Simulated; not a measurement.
Complexes of Mn with 5 d electrons: gap (eV) at several levels, gas phase, relaxed structures. Core potentials for I in the def2 sets, no spin–orbit coupling. HOMO and LUMO are taken over both spins. Names give formal oxidation states. A dash marks a value that wasn't run or was left out as unsound. The structures are stationary points that may keep the symmetry of their start. Remarks come from the PBE and PBE0 runs and from stability tests at other levels; not every state was tested.

```json
{"species": "Mn(bpy)Cl2 (C10H8Cl2MnN2)", "state": "sextet", "geometry": "PBE-D4/def2-SVP", "PBE-D4/def2-SVP": "0.73", "PBE-D4/def2-TZVP": "0.80", "r2SCAN-D4/def2-TZVP": "1.18", "PBE0-D4/def2-SVP": "2.80", "PBE0-D4/def2-TZVP": "3.00", "HSE06-D4/def2-TZVP": "–", "remarks": "–"}
{"species": "MnI2", "state": "sextet", "geometry": "B3LYP-D4/def2-TZVP", "PBE-D4/def2-SVP": "1.88", "PBE-D4/def2-TZVP": "1.96", "r2SCAN-D4/def2-TZVP": "2.92", "PBE0-D4/def2-SVP": "4.43", "PBE0-D4/def2-TZVP": "4.58", "HSE06-D4/def2-TZVP": "3.81", "remarks": "–"}
{"species": "Mn(NH2)2 (MnN2H4)", "state": "sextet", "geometry": "r2SCAN-D4/def2-TZVP", "PBE-D4/def2-SVP": "1.52", "PBE-D4/def2-TZVP": "1.72", "r2SCAN-D4/def2-TZVP": "2.87", "PBE0-D4/def2-SVP": "4.24", "PBE0-D4/def2-TZVP": "4.46", "HSE06-D4/def2-TZVP": "3.69", "remarks": "–"}
{"species": "Mn(tmeda)(tfac)2 (C16H24F6MnN2O4)", "state": "sextet", "geometry": "PBE-D4/def2-SVP", "PBE-D4/def2-SVP": "1.28", "PBE-D4/def2-TZVP": "1.21", "r2SCAN-D4/def2-TZVP": "1.78", "PBE0-D4/def2-SVP": "4.06", "PBE0-D4/def2-TZVP": "3.98", "HSE06-D4/def2-TZVP": "–", "remarks": "–"}
{"species": "cis-Mn(CN)2(en)2 (C6H16MnN6)", "state": "sextet", "geometry": "PBE-D4/def2-SVP", "PBE-D4/def2-SVP": "1.57", "PBE-D4/def2-TZVP": "1.50", "r2SCAN-D4/def2-TZVP": "2.61", "PBE0-D4/def2-SVP": "5.19", "PBE0-D4/def2-TZVP": "5.18", "HSE06-D4/def2-TZVP": "4.41", "remarks": "doublet lower at PBE"}
{"species": "Mn(SH)2 (MnH2S2)", "state": "sextet", "geometry": "PBE-D4/def2-TZVP", "PBE-D4/def2-SVP": "1.79", "PBE-D4/def2-TZVP": "1.92", "r2SCAN-D4/def2-TZVP": "2.89", "PBE0-D4/def2-SVP": "4.37", "PBE0-D4/def2-TZVP": "4.54", "HSE06-D4/def2-TZVP": "3.76", "remarks": "–"}
{"species": "Mn(dadMe)Br2 (C4H8Br2MnN2)", "state": "sextet", "geometry": "PBE-D4/def2-SVP", "PBE-D4/def2-SVP": "0.67", "PBE-D4/def2-TZVP": "0.69", "r2SCAN-D4/def2-TZVP": "1.05", "PBE0-D4/def2-SVP": "2.51", "PBE0-D4/def2-TZVP": "2.60", "HSE06-D4/def2-TZVP": "–", "remarks": "–"}
```

(1) Estimate the rows for trans-Mn(MeOH)2(malonaldehydate)2 (C8H14MnO6) (sextet, r2SCAN-D4/def2-SVP geometry); MnCl2 (sextet, PBE-D4/def2-TZVP geometry); MnBr2 (sextet, B3LYP-D4/def2-TZVP geometry).

(1) 
```csv
species,state,geometry,PBE-D4/def2-SVP,PBE-D4/def2-TZVP,r2SCAN-D4/def2-TZVP,PBE0-D4/def2-SVP,PBE0-D4/def2-TZVP,HSE06-D4/def2-TZVP
trans-Mn(MeOH)2(malonaldehydate)2 (C8H14MnO6),sextet,r2SCAN-D4/def2-SVP,1.08,1.00,1.70,4.24,4.12,3.34
MnCl2,sextet,PBE-D4/def2-TZVP,2.30,2.41,3.65,5.34,5.56,4.78
MnBr2,sextet,B3LYP-D4/def2-TZVP,2.16,2.23,3.36,4.97,5.13,4.36
```

Over the 7 species that have every level, the mean is 1.76 at PBE-D4/def2-SVP, 1.82 at PBE-D4/def2-TZVP, 2.86 at r2SCAN-D4/def2-TZVP, 4.68 at PBE0-D4/def2-SVP, 4.80 at PBE0-D4/def2-TZVP, 4.02 at HSE06-D4/def2-TZVP. Orbital gaps grow with the share of exact exchange and aren't one observable across functionals.

Run times: 95 timed runs behind this (inputs of 3 to 53 atoms) needed 1 s to 2.8 min of wall time each (median 7.5 s), on 2 to 4 threads of various AMD EPYC, Arm Neoverse and Intel Xeon processors, plus one NVIDIA H100 GPU for 48 of the runs. For example: PBE0-D4/def2-SVP single point (10 runs, 3 to 53 atoms), 1.1 to 16 s each on 2 to 4 threads, plus one NVIDIA H100 GPU for 4 of the runs; PBE0-D4/def2-TZVP single point (17 runs, 3 to 53 atoms), 2.8 to 81 s each on 2 to 4 threads, plus one NVIDIA H100 GPU for 10 of the runs; r2SCAN-D4/def2-TZVP relaxation (7 atoms), 43 s on 4 threads; PBE-D4/def2-SVP relaxation (4 runs, 17 to 53 atoms), 65 s to 2.8 min each on 2 to 4 threads, plus one NVIDIA H100 GPU for 3 of the runs. The times give a sense of scale, and aren't a controlled comparison. The hosts and some GPUs were shared with other jobs. The program was a development build.
